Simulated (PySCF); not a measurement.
Isomers of C2H4OS. All species are isolated molecules in the gas phase. One relaxed conformer stands for each flexible species; it need not be the lowest. Strings in code marks are SMILES.

The LUMO from two functionals at the same geometries (r2SCAN-D4/def2-TZVP), both in PySCF: PBE-D3(BJ)/def2-TZVP and r2SCAN-D4/def2-TZVP. 

```tsv
species	PBE-D3(BJ)/def2-TZVP (eV)	r2SCAN-D4/def2-TZVP (eV)
`O/C=C/S` (H–O–C–C torsion -180°, C–C–S–H torsion 0°)	-0.49	-0.23
`C(=C/O)/S` (H–O–C–C torsion 0°, C–C–S–H torsion -99°)	-1.08	-0.86
`C1OCS1`	-1.50	-1.28
`COC=S` (C–O–C–S torsion 0°)	-2.40	-2.28
`CC(O)=S` (S–C–O–H torsion 0°)	-2.39	-2.24
`CC(=O)S` (O–C–S–H torsion 0°)	-1.77	-1.55
```

Over these rows, drawn at random from the members with no instability flagged (it was tested for open shells, ions and some series alone), PBE minus r2SCAN-D4: mean -0.20 eV, from -0.26 eV to -0.12 eV.
